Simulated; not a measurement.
Consider the formal exchange of groups at the Se–C bond: `[SiH3]B1NC1[SeH]` + `F[SiH2]O[SiH3]` → `F[SiH]([SeH])O[SiH3]` + `[SiH3]B1CN1`.

Computed with an electronic-structure code on PBE0-D4/def2-TZVP structures; ΔE is electronic, products minus reactants. CCSD(T)/CBS adds triple-zeta CCSD(T) − MP2 to the extrapolated MP2 energy (def2 sets, frozen cores). Functionals use def2-TZVPP. For Se outer-core shells are correlated without core-valence functions, which leaves a few kJ/mol of doubt a bond. Scalar relativity is left out up to krypton. Each species was taken in one conformer, which may not be the lowest.

```json
{"species": "`[SiH3]B1NC1[SeH]`", "r2SCANh energy (Eh)": "-2812.26060"}
{"species": "`F[SiH2]O[SiH3]`", "r2SCANh energy (Eh)": "-757.16189"}
{"species": "`F[SiH]([SeH])O[SiH3]`", "r2SCANh energy (Eh)": "-3158.74233"}
{"species": "`[SiH3]B1CN1`", "r2SCANh energy (Eh)": "-410.71880"}
```

(1) Work out ΔE.

(2) What do rigid-rotor, harmonic-oscillator terms from PBE0-D4/def2-TZVP frequencies (298.15 K, 1 bar) make of the CCSD(T)/CBS value? (An estimate is asked.)

Largest T1 diagnostic among the species: 0.014.

## Answers

(1) ΔE = (-3158.74233) + (-410.71880) − (-2812.26060) − (-757.16189) = -0.03864 Eh = -1.05 eV. CCSD(T)/CBS gives -1.02 eV.

(2) Computed: ΔZPE = +0.06 eV, ΔH = -0.95 eV, ΔS = -1 J/(mol·K), ΔG = -0.95 eV. Modes under 50 cm⁻¹ make the entropy rough.

From PBE to PBE0 (25 % exact exchange), in def2-TZVPP and without D4, ΔE moves by −0.04 eV. Leaving LDA and LC-ωPBE aside and taking each functional with its dispersion term where it has one, the values, not all of them listed here, spread over 0.12 eV, from r2SCAN0-D4 to BLYP-D4.

Wall times of runs on species here (9 to 11 atoms): BLYP-D4/def2-TZVPP single point (4 runs), 1.5 to 2.7 s each; LC-wPBE/def2-TZVPP single point (3 runs), 2.1 to 3.3 s each; PBE0-D4/def2-TZVPP single point (4 runs), 2.9 to 3.8 s each; PBE0-D4/def2-TZVP relaxation (4 runs), 21 s to 2.9 min each; CCSD(T)/def2-TZVPP single point (4 runs), 67 to 88 s each; PBE0-D4/def2-TZVP vibrational analysis (4 runs), 2.1 to 2.4 min each. They ran on 2 to 4 threads of Arm Neoverse V1 (where recorded). Some hosts were shared, and the program was a development build.
